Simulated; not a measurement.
The gradient vanishes at this geometry of Cl2H2O2Si2 (point group C2h).

```xyz
8

Cl     2.4601     1.1415    -0.9883
Si     1.0384     0.4785     0.3169
O     -0.5031     1.0885     0.0046
Si    -1.0383    -0.4785    -0.3171
Cl    -2.4597    -1.1411     0.9888
O      0.5032    -1.0885    -0.0051
H      1.5349     0.7018     1.6917
H     -1.5353    -0.7022    -1.6916
```
Charge 0, spin multiplicity 1.

Is this stationary point a minimum or a saddle point for PBE/def2-TZVP, restricted? Give the evidence from the Hessian.

Minimum. Harmonic wavenumbers (cm⁻¹): 76, 118, 189, 238, 371, 471, 567, 622, 624, 673, 750, 805 (the lowest ones).
